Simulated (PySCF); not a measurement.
# Property card for `C=C/C([SiH3])=P\C(F)=C(F)F`

Compound: C₅H₆F₃PSi.
Structure used (PBE0-D3(BJ)/def2-SVP), in Å, numbered top down from 1:
```
atom  x, y, z in Å
C1    -1.933   -1.731    0.390
C2    -0.731   -1.127    0.375
C3    -0.530    0.289    0.107
Si4   -2.028    1.367   -0.309
P5     0.898    1.194    0.074
C6     2.256    0.088    0.565
F7     2.093   -1.075    1.213
C8     3.534    0.449    0.336
F9     3.873    1.553   -0.268
F10    4.570   -0.255    0.692
H11   -2.870   -1.192    0.215
H12   -2.018   -2.804    0.583
H13    0.154   -1.737    0.563
H14   -2.991    1.396    0.836
H15   -1.549    2.752   -0.589
H16   -2.746    0.831   -1.506
```

Some functional groups and rings: C=C double bond, C–F bond, Si–H bond and C–Si bond.

PBE0-D3(BJ)/def2-SVP geometry optimisation, gas phase (PySCF):

```
Point group                  : C1
Rotational constants A, B, C : 1.923, 0.496, 0.400 GHz
```

From CAM-B3LYP/def2-SVPD ground state, ΔSCF and vertical TDDFT (core frozen in the response) (PySCF):

```
Dipole moment                                                     : 0.96 D
HOMO energy                                                       : -7.90 eV
LUMO energy                                                       : -1.66 eV
HOMO–LUMO gap                                                     : 6.24 eV
Lowest singlet excitation                                         : 4.01 eV (309 nm, f = 0.518)
Strongest line among the 10 lowest singlet transitions            : S1 at 4.01 eV (309 nm, f = 0.518)
Lowest triplet excitation (Tamm–Dancoff)                          : 2.01 eV
Static isotropic polarisability                                   : 131.9 au
Vertical ionisation energy                                        : 8.47 eV
Vertical electron affinity                                        : 1.13 eV
Electronic spatial extent ⟨r²⟩ about the centre of nuclear charge : 2540 bohr²
```

PBE0/pcSseg-1 ground state and GIAO shieldings, non-relativistic (PySCF):

```
Lowest Hirshfeld atomic charge                              : -0.14 e on C3
Highest Hirshfeld atomic charge                             : +0.28 e on Si4
13C chemical shifts (computed TMS as zero) by class         : 183.9 (C3), 168.3 (C8), 147.2 (C6), 146.0 (C2), 127.9 (C1) ppm
1H chemical shifts (computed TMS as zero) by class          : 8.15 (H13), 5.63 (H12), 5.56 (H11), 4.49 (H14/H15/H16) ppm
Isotropic shieldings of nuclei other than C and H, by class : 259 (F10), 282 (F9), 356 (F7), 420 (Si4), 85 (P5) ppm
Mayer bond orders between heavy atoms                       : C1–C2 1.87, C2–C3 1.09, C3–Si4 0.84, C3–P5 1.65, P5–C6 0.95, C6–F7 0.90, C6–C8 1.64, C8–F9 1.04, C8–F10 1.06
```

Monoisotopic mass (most abundant isotopes): 181.9928 u.

The dipole matches unit charges of opposite sign 0.20 Å apart (1 e·Å = 4.8032 D). The principal polarisabilities are 77.7, 115.6 and 202.3 au; their mean is the isotropic value. The rotational constants make it an asymmetric top with κ = (2B − A − C)/(A − C) = -0.88, nearer the prolate limit (−1). S1 lies 2.23 eV below the HOMO–LUMO gap; its leading configuration is HOMO→LUMO, weight 0.93.

 NMR classes are plain means over equivalent atoms (diastereotopic ones count apart unless rotation or inversion swaps them), as if these changed places fast; in this geometry the members of some classes differ.

One conformer stands for the species.

Wall time of the runs with 16 atoms in the input: PBE0/pcSseg-1 NMR shielding, 43 s; PBE0-D3(BJ)/def2-SVP geometry optimisation, 3.1 min; TDDFT CAM-B3LYP/def2-SVPD, 3.6 min. They ran on one thread of Arm Neoverse V1. This isn't a like-for-like benchmark. The hosts were shared, so the times are rough.
